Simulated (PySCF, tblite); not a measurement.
Isomers of C6H6O2P2, one GFN2-xTB conformer each. Single-point energies are computed at PBE0/pcSseg-1 (PySCF, gas phase, no added dispersion term), electronic only.

| SMILES | GFN2-xTB relative energy (kcal/mol) |
| --- | --- |
| COC(=O)c1cpcpc1 | 4.6 |
| COC(=O)c1ccpcp1 | 0.0 |

Conformers: `[CH3:1][O:2][C:3](=[O:4])[c:5]1[cH:6][p:7][cH:8][p:9][cH:10]1` with C1–O2–C3–O4 0°, O2–C3–C5–C6 3°; `[CH3:1][O:2][C:3](=[O:4])[c:5]1[cH:6][cH:7][p:8][cH:9][p:10]1` with C1–O2–C3–O4 0°, O2–C3–C5–C6 -177°.

Task: What does PBE0/pcSseg-1 give for the same structures?

Result: 
| SMILES | PBE0/pcSseg-1 E (Eh) | PBE0/pcSseg-1 (kcal/mol) | GFN2-xTB (kcal/mol) | point group |
| --- | --- | --- | --- | --- |
| COC(=O)c1cpcpc1 | -1064.62839 | 0.0 | 4.6 | – |
| COC(=O)c1ccpcp1 | -1064.62690 | 0.9 | 0.0 | near Cs |

GFN2-xTB puts COC(=O)c1ccpcp1 lowest instead. Neighbours under 2.5 kcal/mol apart (COC(=O)c1cpcpc1 and COC(=O)c1ccpcp1) can change places with a better method, another conformer or zero-point energy.

Task: Which frontier levels, dipoles and rotational constants go with these structures?

Result: 
| SMILES | HOMO (eV, PBE0/pcSseg-1) | LUMO (eV) | dipole (D) | A, B, C (MHz) |
| --- | --- | --- | --- | --- |
| COC(=O)c1cpcpc1 | -7.55 | -2.39 | 2.09 | 1992, 617.1, 472.6 |
| COC(=O)c1ccpcp1 | -7.54 | -2.71 | 0.98 | 2461, 617.8, 495.5 |

Task: What happens when harmonic zero-point energies from GFN2-xTB frequencies are added?

Result: 
```csv
SMILES,ZPE (kcal/mol),electronic (kcal/mol),with ZPE (kcal/mol)
COC(=O)c1cpcpc1,66.7,0.0,0.0
COC(=O)c1ccpcp1,66.8,0.9,1.0
```

The zero-point energies span 0.1 kcal/mol. The order is unchanged.

Wall-clock times with 16 atoms in the input: PBE0/pcSseg-1 NMR shielding in PySCF (2 runs), 48 to 58 s each. They ran on one thread of Arm Neoverse V1. The times give a sense of scale. The hosts were shared, so the times are rough.
